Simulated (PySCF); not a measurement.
Members of one family of related compounds. Method: TDDFT wB97X-D/def2-SVPD, vertical, gas phase, core orbitals frozen in the response in PySCF 2.14.0, density-fitted response routines. Geometries: GFN2-xTB; one conformer of each isolated species. Triplets are in the Tamm–Dancoff approximation. 'Strongest' means the level of largest summed f among the lowest 8 singlets; it needn't be the same kind of state in each.

Question: Rank by computed lowest singlet excitation energy, lowest first.
A. `C/C([SiH3])=P\C1CC1`
B. `[H]/P=C(/[SiH3])N(C)C`
C. `P(=C(\C(C)C)[SiH3])/[H]`
D. `C/C([SiH3])=P\P`
E. `COC(=O)/P=C(\C)[SiH3]`

Answer: D (3.80 eV), E (4.04 eV), C (4.22 eV), A (4.38 eV), B (4.58 eV).

| SMILES | S1 (eV) | T1 (eV) | strongest (eV) | LUMO (eV) | f (S1) | S1 mainly |
| --- | --- | --- | --- | --- | --- | --- |
| C/C([SiH3])=P\P | 3.80 | 2.61 | 6.77 | -0.41 | 0.005 | H→L (92%) |
| COC(=O)/P=C(\C)[SiH3] | 4.04 | 2.74 | 5.01 | -0.35 | 0.005 | H→L (52%) |
| [H]/P=C(\[SiH3])C(C)C | 4.22 | 2.79 | 5.17 | -0.10 | 0.004 | H-1→L (98%) |
| C/C([SiH3])=P\C1CC1 | 4.38 | 2.68 | 5.01 | 0.06 | 0.016 | H-1→L (81%) |
| [H]/P=C(/[SiH3])N(C)C | 4.58 | 2.59 | 4.58 | 0.83 | 0.277 | H→L (96%) |

H and L stand for HOMO and LUMO.

- `C/C([SiH3])=P\P`: Löwdin shares by element: HOMO phosphorus 74%, carbon 11% or more, silicon 4%; LUMO phosphorus 50%, carbon 36%.
- `COC(=O)/P=C(\C)[SiH3]`: Löwdin shares by element: HOMO phosphorus 35%, carbon 28% or more, oxygen 20% or more (atoms not listed hold the other 17%); LUMO carbon 40% or more, phosphorus 35%, oxygen 5% or more (atoms not listed hold the other 20%).
- `[H]/P=C(\[SiH3])C(C)C`: Löwdin shares by element: HOMO carbon 42% or more, phosphorus 37%, silicon 6% (atoms not listed hold the other 16%); LUMO phosphorus 44%, carbon 33% or more, silicon 5%, hydrogen 5% or more.
- `C/C([SiH3])=P\C1CC1`: Löwdin shares by element: HOMO carbon 40% or more, phosphorus 33%, silicon 6% (atoms not listed hold the other 21%); LUMO carbon 42% or more, phosphorus 40% (atoms not listed hold the other 18%).
- `[H]/P=C(/[SiH3])N(C)C`: Löwdin shares by element: HOMO phosphorus 40%, nitrogen 23%, carbon 18% or more, hydrogen 5% or more; LUMO phosphorus 36%, carbon 30% or more, nitrogen 13%, silicon 6% (atoms not listed hold the other 15%).

Cost: 5 timed runs behind this (TDDFT wB97X-D/def2-SVPD; inputs of 13 to 18 atoms) needed 36 s to 2.5 min of wall time each (median 75 s), on one thread of various Arm Neoverse and Intel Xeon processors (where recorded). Some hosts were shared, so the times are rough.
